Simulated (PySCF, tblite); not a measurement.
Isomers of [C6H14P]+ (charge +1). Method: GFN2-xTB as coded in tblite; computed harmonic values from a numerical Hessian at the method's own geometry, unscaled. The method is semi-empirical: single wavenumbers can be off by several per cent or more. Modes of hydrogen on phosphorus can be 10 to 20 % off. One conformer each.

Electronic energies: PBE0/pcSseg-1 single points on the GFN2-xTB geometries (PySCF, gas phase).

```
                    SMILES  electronic energy, lowest = 0 (kJ/mol)
            C1CCC[PH2+]CC1                                    80.3
          CC(C)[PH2+]C1CC1                                   158.3
             C[PH+]1CCCCC1                                     0.0
          C=C[P@@H+](C)CCC                                   114.5
    C[C@@H]1CC[P@@H+](C)C1                                    19.2
C[C@@H]1CC[C@@H](C)[PH2+]1                                    71.2
         C=C[PH2+]C(C)(C)C                                   158.4
    CC(C)[C@@H]1C[P@@H+]1C                                   162.0
 CC[C@@H]1[C@H](C)[P@H+]1C                                   153.7
```

Problem. How do GFN2-xTB zero-point energies change the relative energies?

Solution. 
```json
{"SMILES": "C[PH+]1CCCCC1", "ZPE (kJ/mol)": "485.4", "of it from modes above 1550 cm⁻¹": "246.0", "electronic (kJ/mol)": "0.0", "with ZPE, lowest = 0 (kJ/mol)": "0.0", "lowest mode (cm⁻¹)": "105", "rings": "1"}
{"SMILES": "C[C@@H]1CC[P@@H+](C)C1", "ZPE (kJ/mol)": "483.7", "of it from modes above 1550 cm⁻¹": "247.5", "electronic (kJ/mol)": "19.2", "with ZPE, lowest = 0 (kJ/mol)": "17.5", "lowest mode (cm⁻¹)": "77", "rings": "1"}
{"SMILES": "C[C@@H]1CC[C@@H](C)[PH2+]1", "ZPE (kJ/mol)": "482.5", "of it from modes above 1550 cm⁻¹": "244.7", "electronic (kJ/mol)": "71.2", "with ZPE, lowest = 0 (kJ/mol)": "68.3", "lowest mode (cm⁻¹)": "50", "rings": "1"}
{"SMILES": "C1CCC[PH2+]CC1", "ZPE (kJ/mol)": "486.9", "of it from modes above 1550 cm⁻¹": "242.5", "electronic (kJ/mol)": "80.3", "with ZPE, lowest = 0 (kJ/mol)": "81.8", "lowest mode (cm⁻¹)": "121", "rings": "1"}
{"SMILES": "C=C[P@@H+](C)CCC", "ZPE (kJ/mol)": "473.7", "of it from modes above 1550 cm⁻¹": "258.7", "electronic (kJ/mol)": "114.5", "with ZPE, lowest = 0 (kJ/mol)": "102.7", "lowest mode (cm⁻¹)": "52", "rings": "0"}
{"SMILES": "CC[C@@H]1[C@H](C)[P@H+]1C", "ZPE (kJ/mol)": "476.5", "of it from modes above 1550 cm⁻¹": "248.8", "electronic (kJ/mol)": "153.7", "with ZPE, lowest = 0 (kJ/mol)": "144.8", "lowest mode (cm⁻¹)": "67", "rings": "1"}
{"SMILES": "CC(C)[PH2+]C1CC1", "ZPE (kJ/mol)": "476.2", "of it from modes above 1550 cm⁻¹": "247.3", "electronic (kJ/mol)": "158.3", "with ZPE, lowest = 0 (kJ/mol)": "149.2", "lowest mode (cm⁻¹)": "53", "rings": "1"}
{"SMILES": "C=C[PH2+]C(C)(C)C", "ZPE (kJ/mol)": "470.8", "of it from modes above 1550 cm⁻¹": "256.9", "electronic (kJ/mol)": "158.4", "with ZPE, lowest = 0 (kJ/mol)": "143.8", "lowest mode (cm⁻¹)": "46", "rings": "0"}
{"SMILES": "CC(C)[C@@H]1C[P@@H+]1C", "ZPE (kJ/mol)": "476.6", "of it from modes above 1550 cm⁻¹": "249.4", "electronic (kJ/mol)": "162.0", "with ZPE, lowest = 0 (kJ/mol)": "153.2", "lowest mode (cm⁻¹)": "62", "rings": "1"}
```

The zero-point energies span 16.1 kJ/mol, from `C=C[PH2+]C(C)(C)C` to `C1CCC[PH2+]CC1`. The lowest isomer stays, but the order above it changes.

Problem. And how do the electronic energies of GFN2-xTB itself compare?

Solution. `C[PH+]1CCCCC1` 0.0; `C[C@@H]1CC[P@@H+](C)C1` 9.1; `C[C@@H]1CC[C@@H](C)[PH2+]1` 49.5; `C1CCC[PH2+]CC1` 51.5; `C=C[P@@H+](C)CCC` 136.9; `CC[C@@H]1[C@H](C)[P@H+]1C` 166.4; `CC(C)[PH2+]C1CC1` 136.0; `C=C[PH2+]C(C)(C)C` 157.5; `CC(C)[C@@H]1C[P@@H+]1C` 168.4 kJ/mol, lowest = 0. Against the energies above, taken from the same isomer `C[PH+]1CCCCC1`, the largest difference is 28.8 kJ/mol.

Problem. What do entropy and thermal enthalpy add at 298.15 K and 1 bar (rigid rotor, harmonic oscillator, one conformer each)?

Solution. 
```
                    SMILES  point group  symmetry number  S (J/(mol K))  H − H(0) (kJ/mol)  ZPE + H − H(0) − TS (kJ/mol)
             C[PH+]1CCCCC1           Cs                1          369.6              24.74                         400.0
    C[C@@H]1CC[P@@H+](C)C1           C1                1          374.3              25.38                         397.5
C[C@@H]1CC[C@@H](C)[PH2+]1           C2                2          371.6              25.61                         397.4
            C1CCC[PH2+]CC1           C1                1          358.8              23.29                         403.2
          C=C[P@@H+](C)CCC           C1                1          416.4              30.03                         379.5
 CC[C@@H]1[C@H](C)[P@H+]1C           C1                1          410.8              29.59                         383.6
          CC(C)[PH2+]C1CC1           C1                1          403.7              28.22                         384.1
         C=C[PH2+]C(C)(C)C           C1                1          413.5              30.24                         377.7
    CC(C)[C@@H]1C[P@@H+]1C           C1                1          403.8              28.91                         385.1
```

Wall time of the runs with 21 atoms in the input, where recorded: PBE0/pcSseg-1 NMR shielding in PySCF (9 runs), 24 to 84 s each. They ran on one thread of various Arm Neoverse and Intel Xeon processors (where recorded). The times give a sense of scale. Some hosts were shared with other jobs, which can slow a run.
